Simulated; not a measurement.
Species: Fr LX. Configuration: [Ar] 3d10. All-electron calculation, non-relativistic Kohn-Sham, PBE, spin-polarised, spherical densities, point nucleus; relativity is left out, which matters for an element this heavy. Program: a radial shooting solver on a logarithmic mesh with Libxc functionals.

Unscreened Slater integrals over Kohn-Sham orbitals (cm^-1). They are taken over the spin-up orbitals.

| integral | value |
|---|---|
| F0(3d,3d) | 1361600 |
| F2(3d,3d) | 704140 |
| F4(3d,3d) | 455520 |
| F0(3d,3p) | 1241700 |
| F2(3d,3p) | 593150 |
| G1(3d,3p) | 615130 |
| G3(3d,3p) | 415890 |
| F0(3d,3s) | 1199000 |
| G2(3d,3s) | 434260 |
| F0(3d,2p) | 1719900 |
| F2(3d,2p) | 538250 |
| G1(3d,2p) | 510450 |
| G3(3d,2p) | 295370 |
| F0(3p,3p) | 1171300 |
| F2(3p,3p) | 591210 |
| F0(3p,3s) | 1136100 |
| G1(3p,3s) | 725390 |
| F0(3p,2p) | 1547500 |
| F2(3p,2p) | 392410 |
| G0(3p,2p) | 151950 |
| G2(3p,2p) | 169000 |
| F0(3s,3s) | 1107600 |
| F0(3s,2p) | 1454300 |
| G1(3s,2p) | 146720 |
| F0(2p,2p) | 3253900 |
| F2(2p,2p) | 1561200 |

Run time: the run behind this needed 0.1 s of wall time on one thread (processor not recorded).
